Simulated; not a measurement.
`[OH][SnH2][SiH2]Cl` + `BNCC` → `[BH2][SnH2][OH]` + `CCN[SiH2]Cl`  (redistribution)

Gas-phase electronic energies from the program, PBE0-D4/def2-TZVP geometries. CCSD(T)/CBS is the MP2 limit (def2-TZVPP, def2-QZVPP) plus CCSD(T) − MP2 in def2-TZVPP, frozen cores. Functionals use def2-TZVPP. B3LYP here is the variant with VWN-RPA as its local correlation; programs differ in this. def2 core potentials past Kr. For Sn outer-core shells are correlated without core-valence functions, which leaves a few kJ/mol of doubt a bond. Each species was taken in one conformer, which may not be the lowest.

CCSD(T)/CBS gives +1.23 eV.

Question: Another level gave +1.18 eV. Which?
A. B3LYP-D4/def2-TZVPP
B. SCS-MP2/def2-TZVPP
C. PBE0-D4/def2-TZVPP
D. PBE/def2-TZVPP

Answer: B. SCS-MP2/def2-TZVPP 1.18, PBE0-D4 1.36, B3LYP-D4 1.31, PBE 1.45 eV.

Largest T1 diagnostic among the species: 0.014.

In def2-TZVPP, CCSD(T) changes the Hartree–Fock value by +0.12 eV (the triples alone add +0.03 eV) and MP2 changes it by +0.11 eV. From PBE to PBE0 (25 % exact exchange), in def2-TZVPP and without D4, ΔE moves by −0.07 eV.

CCSD(T)/CBS has its own doubt, a few kJ/mol and more with outer-core shells, so smaller differences from it don't rank the levels.

Wall times of runs on species here (8 to 13 atoms): PBE0-D4/def2-TZVPP single point (4 runs), 1.8 to 3.3 s each; PBE0-D4/def2-TZVP vibrational analysis (3 runs), 72 s to 3 min each. They ran on 2 to 4 threads of various Arm Neoverse and Intel Xeon processors (where recorded). Some hosts were shared with other jobs. The program was a development build.
